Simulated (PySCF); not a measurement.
SiHF₃, SMILES F[SiH](F)F. Heavy atoms are numbered as in [SiH:1]([F:2])([F:3])[F:4]. Hydrogens are named by the atom that carries them.

Coordinates come from a B3LYP-D3(BJ)/def2-SVP optimisation.

The numbers are results of M06-2X/def2-TZVPD run with PySCF, not measurements.

ESP charges are fitted to the potential on shells at 1.4 to 2.0 van der Waals radii. Atomic charges (e), one atom of each kind:

| atom | IAO | meta-Löwdin | ESP fit |
|---|---|---|---|
| Si1 (SiH) | 1.78 | 1.64 | 0.88 |
| F2 | -0.54 | -0.51 | -0.27 |
| H on Si1 | -0.17 | -0.13 | -0.07 |
